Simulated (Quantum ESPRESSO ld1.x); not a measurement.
Values are calculated unless marked as measured or tabulated.
Cf17+, 81 electrons, occupied as [Hg] 5f1 (the NIST ground configuration).

Code: ld1.x of Quantum ESPRESSO 7.5. Model: scalar-relativistic Kohn-Sham, revPBE, spin-unpolarised, spherical densities, point nucleus.

Energy parts (eV):
part                      energy
total                  -894202.1
kinetic                1086783.5
electron-nucleus      -2267537.7
Hartree                 300624.5
exchange-correlation    -14072.4

Orbitals (lengths in bohr, moments of r in powers of bohr; <r^-3> diverges for s and p1/2):
1s: occ. 2; eigenvalue (eV) -136188
2s: occ. 2; eigenvalue (eV) -26381.2
2p: occ. 6; eigenvalue (eV) -21414.8; <r^-3> 62530
3s: occ. 2; eigenvalue (eV) -7053.42
3p: occ. 6; eigenvalue (eV) -5696.50; <r^-3> 15560
3d: occ. 10; eigenvalue (eV) -4642.74; <r^-3> 1622
4s: occ. 2; eigenvalue (eV) -2114.86
4p: occ. 6; eigenvalue (eV) -1672.60; <r^-3> 4246
4d: occ. 10; eigenvalue (eV) -1270.97; <r^-3> 409.4
4f: occ. 14; eigenvalue (eV) -860.638; <r^-3> 94.25
5s: occ. 2; eigenvalue (eV) -737.878
5p: occ. 6; eigenvalue (eV) -593.348; <r^-3> 1136
5d: occ. 10; eigenvalue (eV) -451.059; <r^-3> 98.18
6s: occ. 2; eigenvalue (eV) -341.439
5f: occ. 1; eigenvalue (eV) -311.495; <r^-3> 17.60
6p: occ. 0; eigenvalue (eV) -289.764; <r^-3> 362.6
7s: occ. 0; eigenvalue (eV) -200.687

The highest occupied level is 5f at -311.49 eV. Summed over all electrons, <r^2> = 17.08 bohr^2, which gives a Langevin (diamagnetic) susceptibility term of -13.5 x 10^-6 cm^3/mol.

Timing: the calculation behind this took 0.92 s of wall time on one thread of Intel Xeon at 2.6 GHz. The host was shared, so the time is rough.
